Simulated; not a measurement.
Born–Oppenheimer molecular dynamics of CH7O3Si (12 atoms, charge 0, multiplicity 2). It starts at the highest image of a converged band. Of that band: The profile has 2 maxima (images 5, 8) with wells between them (image 7): this band takes more than one step, which may be the mechanism or a detour left from its start path. A vibrational analysis at the climbing image gives one clearly imaginary mode, 1522i cm⁻¹: a first-order saddle point.

These are results of an electronic-structure code, UKS BHLYP-D4/def2-SVP, not measurements.

```yaml
ensemble: NVE (velocity Verlet)
time_step: 0.5 fs
steps_asked: 200
starting_velocities_drawn_for: 300 K
seed: 11058
```

First frame:

```xyz
12
Properties=species:S:1:pos:R:3
Si -0.114 -0.191 0.157
H -0.028 -0.093 1.807
O 1.318 0.059 -0.617
H 1.778 -0.714 -0.933
O -1.140 1.024 -0.265
H -1.088 1.350 -1.161
O -0.608 -1.677 -0.379
H -1.410 -2.050 -0.023
C 0.040 0.131 3.260
H -0.187 -0.845 3.685
H 1.063 0.465 3.416
H -0.717 0.891 3.433
```

Task: How far do the bonds stretch over the last three quarters of this one trajectory? (Pairs bonded in most of those frames.)

Result: 
```tsv
bond	mean (Å)	spread (Å)	shortest	longest
Si1–H2	1.466	0.064	1.37	1.56
Si1–O3	1.641	0.036	1.58	1.70
Si1–O5	1.644	0.025	1.60	1.68
Si1–O7	1.652	0.016	1.62	1.68
O3–H4	0.954	0.002	0.95	0.96
O5–H6	0.954	0.004	0.95	0.96
O7–H8	0.955	0.021	0.92	0.99
C9–H10	1.085	0.022	1.05	1.12
C9–H11	1.085	0.019	1.05	1.12
C9–H12	1.085	0.017	1.05	1.12
```

Mean temperature of the second half: 500 K. The conserved energy stayed within 0.21 meV per atom of its start (net change 0.092 meV per atom), so the integration is sound. The kinetic energy rose, since the run started high on the potential surface and went downhill. It ends in pieces (CH3 + H4O3Si), so much of that is their flight and rotation, not heat. A run of 0.1 ps of so small a system gives no equilibrium averages.

Run time: 3.1 min on 4 threads of AMD EPYC 9R45 96-Core Processor (Zen 5) (shared host), peak memory 0.34 GiB.
